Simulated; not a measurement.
Coupled-cluster diagnostics for ZnMe(nPr) (C4H10Zn).

Geometry of the singlet (PBE-D4/def2-SVP):

Cartesian coordinates in Å:
```
C 2.065 -0.782 2.727
C -0.680 0.341 0.181
C -0.353 0.069 -1.298
C -1.454 0.524 -2.262
Zn 0.696 -0.222 1.456
H 3.057 -0.358 2.466
H 2.169 -1.887 2.750
H 1.820 -0.449 3.758
H -0.871 1.429 0.330
H -1.637 -0.162 0.453
H -0.164 -1.017 -1.453
H 0.600 0.572 -1.576
H -1.641 1.615 -2.168
H -1.194 0.316 -3.321
H -2.413 0.008 -2.043
```

Correlated methods freeze 13 core orbitals.

Question: Estimate the CCSD(T) correlation energy, the shares of MP2 and (T), T1 and the reference's ⟨S²⟩ for: charge 0, singlet, own geometry in def2-SVP; and the rough time on 4 threads of AMD EPYC 7B13 on a shared host.

Answer: 
```json
{"state": "charge 0, singlet, own geometry", "basis": "def2-SVP", "correlation (eV)": "-26.284", "MP2 share (%)": "93.2", "(T) share (%)": "2.9", "T1": "0.010", "⟨S²⟩ (pure)": "0.00 (0.00)", "wall time": "15 s"}
```
Customary marks for T1 are 0.02 (closed shells), 0.045 (open shells) and about 0.05 (3d metals). T1 stays under 0.02 throughout.
